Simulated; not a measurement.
Input (B97M-V/def2-TZVPD):

Input:
```yaml
crystal:
  periodic: [false, false, false]
  atoms:
    - {symbol: C, position_ang: [2.46081496, -0.22211342, 0.11832726]}
    - {symbol: C, position_ang: [1.06656662, -0.68773153, -0.14426914]}
    - {symbol: C, position_ang: [0.01882799, 0.20855773, -0.29968199]}
    - {symbol: C, position_ang: [0.08860276, 1.60101801, -0.26877716]}
    - {symbol: C, position_ang: [-1.36739594, -0.39583920, -0.46969187]}
    - {symbol: C, position_ang: [-2.16303324, -0.45530780, 0.84043394]}
    - {symbol: H, position_ang: [3.16283481, -1.06117091, 0.18959000]}
    - {symbol: H, position_ang: [2.84023324, 0.45239150, -0.67295246]}
    - {symbol: H, position_ang: [2.55994069, 0.36317708, 1.05421764]}
    - {symbol: H, position_ang: [0.86975817, -1.75417714, -0.16417683]}
    - {symbol: H, position_ang: [1.01693985, 2.12739204, -0.08482585]}
    - {symbol: H, position_ang: [-0.79827847, 2.20367412, -0.43190981]}
    - {symbol: H, position_ang: [-1.93579265, 0.19057141, -1.20162745]}
    - {symbol: H, position_ang: [-1.27459103, -1.40860440, -0.87619945]}
    - {symbol: H, position_ang: [-2.28984196, 0.54752691, 1.25223216]}
    - {symbol: H, position_ang: [-1.62139794, -1.05114711, 1.57898081]}
    - {symbol: H, position_ang: [-3.15610340, -0.90113604, 0.69862509]}
basis:
  gaussian:
    orbitals: def2-TZVPD
hamiltonian:
  xc: {name: B97M-V}
total_charge: -1
output: {forces: true}
```

End of the output:

```
0.54 GiB of the device are held for the grids
1.85 GiB of device memory are held for the factors and their scratch space
mean field: 2.87 GiB planned
mean field evaluation 1: about -6390.4939 eV, gradient 6.9e1 eV
mean field evaluation 2: about -6335.6488 eV, gradient 1.4e2 eV
mean field evaluation 4: about -6402.9005 eV, gradient 1.1e1 eV
mean field evaluation 8: about -6403.1756 eV, gradient 2.9e-1 eV
mean field evaluation 16: about -6403.1051 eV, gradient 1.5e-3 eV
mean field -6403.10506423 eV, -235.3097709299 hartree, gradient 6.5e-5 eV, S^2 0.000000; 1 other end points of the search recorded, 0 dependent functions left out
the calculation of the forces begins
reference -6403.10515828 eV, -235.3097743862 hartree; 24, 24 occupied and 297, 297 virtual orbitals, 1605 factors
Total energy: -6403.10515828 eV, -235.3097743862 hartree
Atom 0 at     2.460815    -0.222113     0.118327 Å, force    -0.193503    -0.085639    -0.037474 eV/Å
Atom 1 at     1.066567    -0.687732    -0.144269 Å, force     0.095640     0.130037     0.036561 eV/Å
Atom 2 at     0.018828     0.208558    -0.299682 Å, force    -0.121493    -0.067202    -0.020108 eV/Å
Atom 3 at     0.088603     1.601018    -0.268777 Å, force     0.017650    -0.137487     0.007098 eV/Å
Atom 4 at    -1.367396    -0.395839    -0.469692 Å, force     0.098996     0.073372     0.152647 eV/Å
Atom 5 at    -2.163033    -0.455308     0.840434 Å, force     0.108568     0.023581    -0.152206 eV/Å
Atom 6 at     3.162835    -1.061171     0.189590 Å, force    -0.082396     0.112550    -0.007870 eV/Å
Atom 7 at     2.840233     0.452392    -0.672952 Å, force    -0.025292    -0.044689     0.072970 eV/Å
Atom 8 at     2.559941     0.363177     1.054218 Å, force     0.002087    -0.027038    -0.075714 eV/Å
Atom 9 at     0.869758    -1.754177    -0.164177 Å, force     0.005328     0.057754    -0.006186 eV/Å
Atom 10 at     1.016940     2.127392    -0.084826 Å, force    -0.057918    -0.029846    -0.003543 eV/Å
Atom 11 at    -0.798278     2.203674    -0.431910 Å, force     0.056331    -0.046835     0.017449 eV/Å
Atom 12 at    -1.935793     0.190571    -1.201627 Å, force     0.035587    -0.045975     0.059201 eV/Å
Atom 13 at    -1.274591    -1.408604    -0.876199 Å, force    -0.007163     0.075244     0.035626 eV/Å
Atom 14 at    -2.289842     0.547527     1.252232 Å, force     0.010798    -0.110166    -0.036029 eV/Å
Atom 15 at    -1.621398    -1.051147     1.578981 Å, force    -0.062418     0.066013    -0.068252 eV/Å
Atom 16 at    -3.156103    -0.901136     0.698625 Å, force     0.119197     0.056327     0.025832 eV/Å
Dipole moment:    -0.466663    -0.439203     0.148390 e Å
```

It need not be the lowest isomer of its formula. Whether it binds its extra electron was not tested at this geometry.
